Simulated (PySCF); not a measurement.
Spectrum to structure. Computed with PySCF 2.14.0, density-fitted response routines, TDDFT PBE0/def2-SVPD, vertical, gas phase, core orbitals frozen in the response. Geometries: GFN2-xTB, one conformer each.

| state | ν̃ (cm⁻¹) | f | main configurations (H = HOMO, L = LUMO) |
| --- | --- | --- | --- |
| S1 | 45070 | 0.014 | H→L (96%) |
| S2 | 50430 | 0.017 | H→L+1 (68%), H-1→L (22%) |
| S3 | 51490 | 0.0081 | H→L+2 (61%), H→L+3 (20%), H→L+1 (9%) |
| S4 | 52260 | 0.024 | H→L+3 (48%), H-1→L (45%) |
| S5 | 52830 | 0.0022 | H→L+2 (35%), H→L+3 (23%), H-1→L (21%) |
| S6 | 57350 | 0.0045 | H→L+5 (50%), H→L+4 (35%), H-1→L+2 (9%) |
| S7 | 57870 | 0.020 | H-1→L+1 (37%), H→L+4 (34%), H→L+5 (19%) |
| S8 | 58460 | 0.034 | H-1→L+3 (28%), H-1→L+2 (20%), H→L+5 (20%) |

Orbital energies (eV): HOMO-3 -9.29, HOMO-2 -8.56, HOMO-1 -7.01, HOMO -6.14, LUMO 0.70, LUMO+1 1.25, LUMO+2 1.32.

Question: Which structure fits? All have the formula C5H12N2.
A. `NC[C@@H](N)C1CC1`
B. `C/N=C\[C@@H](C)NC`
C. `CCNNC1CC1`

Answer: C. Its S1 lies at 5.59 eV; the nearest of the others has S1 at 6.21 eV. S1 is HOMO→LUMO (96%). Löwdin shares by element: HOMO nitrogen 60%, carbon 18% or more (atoms not listed hold the other 22%); LUMO hydrogen 30% or more, carbon 21% or more (atoms not listed hold the other 49%). At the same level the other candidates give, for their lowest levels:
- `NC[C@@H](N)C1CC1`: 6.21 eV (f 0.017); 6.43 eV (f 0.027); 6.56 eV (f 0.012); 6.84 eV (f 0.001); 6.85 eV (f 0.013); T1 6.01 eV; HOMO -6.58, LUMO 0.76 eV
- `C/N=C\[C@@H](C)NC`: 4.75 eV (f 0.001); 5.68 eV (f 0.001); 6.02 eV (f 0.002); 6.44 eV (f 0.006); 6.85 eV (f 0.023); T1 4.00 eV; HOMO -6.50, LUMO 0.04 eV

Conformer computed: `[CH3:1][CH2:2][NH:3][NH:4][CH:5]1[CH2:6][CH2:7]1`: C1–C2–N3–N4 68°, C2–N3–N4–C5 -159°, N3–N4–C5–C6 -88°.
Triplets come from the Tamm–Dancoff approximation.

Time and hardware: 3 timed runs behind this (TDDFT PBE0/def2-SVPD; inputs of 19 atoms) took 47 s to 2.2 min of wall time each, on one thread of Arm Neoverse V1 or Intel Xeon at 2.5 GHz (where recorded). Some hosts were shared, so the times are rough.
